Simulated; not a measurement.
Consider the hydrogenolysis of a B–C bond: `CC[BH][AlH][CH3]` + H₂ → `[BH2][AlH][CH3]` + ethane.

Isolated molecules relaxed with PBE0-D4/def2-TZVP; ΔE leaves out vibrations. CCSD(T)/CBS is the MP2 limit (def2-TZVPP, def2-QZVPP) plus CCSD(T) − MP2 in def2-TZVPP, frozen cores. This one scheme is used for every species. One conformer a species, not always the lowest.

| species | MP2/def2-QZVPP energy (Eh) |
| --- | --- |
| `CC[BH][AlH][CH3]` | -386.82163 |
| H₂ | -1.16658 |
| `[BH2][AlH][CH3]` | -308.33910 |
| `CC` | -79.65753 |

Problem. Work out ΔE.

Solution. ΔE = (-308.33910) + (-79.65753) − (-386.82163) − (-1.16658) = -0.00842 Eh = -22.1 kJ/mol. CCSD(T)/CBS gives -26.6 kJ/mol.

Largest T1 diagnostic among the species: 0.010.

From PBE to PBE0 (25 % exact exchange), in def2-TZVPP and without D4, ΔE moves by −4.9 kJ/mol. The D4 term adds +10.8 kJ/mol with B3LYP and +6.2 kJ/mol with PBE0; it sums over pairs of atoms, weighted by their polarisabilities, and B3LYP, whose exchange is more repulsive, gets the larger term. In def2-TZVPP, CCSD(T) changes the Hartree–Fock value by +30.2 kJ/mol (the triples alone add +5.9 kJ/mol) and MP2 changes it by +35.8 kJ/mol.

B3LYP here is the variant with VWN-RPA as its local correlation; programs differ in this.

Wall times of runs on species here (2 to 15 atoms): PBE0-D4/def2-TZVPP single point (4 runs), 0.05 to 4.1 s each on 2 to 4 threads; CCSD(T)/def2-QZVPP single point (2 runs), 0.15 s to 4.8 min each on 2 threads. The processor was Arm Neoverse V1 (where recorded). Some hosts were shared, and the program was a development build.
